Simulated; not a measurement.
Consider the ligand exchange at a B–Br bond: `CCB(N)Br` + H–F → `CCB(N)F` + HBr.

Isolated molecules relaxed with PBE0-D4/def2-TZVP; ΔE leaves out vibrations. CBS: MP2 limit from def2 TZ/QZ plus the TZ coupled-cluster correction, frozen cores. This one scheme is used for every species. For Br outer-core shells are correlated without core-valence functions, which leaves a few kJ/mol of doubt a bond. Scalar relativity is left out up to krypton. Each species was taken in one conformer, which may not be the lowest.

```
   species  MP2/CBS(def2) energy (Eh)
`CCB(N)Br`                -2733.16254
       H–F                 -100.38702
 `CCB(N)F`                 -259.66184
       HBr                -2573.90023
```

(1) Work out ΔE.

Largest T1 diagnostic among the species: 0.011.

Results:

(1) ΔE = (-259.66184) + (-2573.90023) − (-2733.16254) − (-100.38702) = -0.01251 Eh = -32.8 kJ/mol. CCSD(T)/CBS gives -43.5 kJ/mol.

The D4 term adds +9.3 kJ/mol with B3LYP and +5.0 kJ/mol with PBE0; it sums over pairs of atoms, weighted by their polarisabilities, and B3LYP, whose exchange is more repulsive, gets the larger term. Leaving LDA and LC-ωPBE aside and taking each functional with its dispersion term where it has one, the values, not all of them listed here, spread over 21.2 kJ/mol, from CAM-B3LYP-D4 to revPBE-D4. In def2-TZVPP, CCSD(T) changes the Hartree–Fock value by +23.6 kJ/mol (the triples alone add +4.0 kJ/mol) and MP2 changes it by +34.2 kJ/mol.

B3LYP here is the variant with VWN-RPA as its local correlation; programs differ in this.

Wall-clock times of runs on species here (2 to 12 atoms): revPBE-D4/def2-TZVPP single point (4 runs), 0.15 to 2.6 s each; CAM-B3LYP-D4/def2-TZVPP single point (4 runs), 0.2 to 4.8 s each; B3LYP-D4/def2-TZVPP single point (4 runs), 0.25 to 6.5 s each; CCSD(T)/def2-TZVPP single point (4 runs), 0.25 s to 6.1 min each. They ran on 2 to 4 threads of AMD EPYC 7R13 or Arm Neoverse V2 (where recorded). Some hosts were shared with other jobs. The program was a development build.
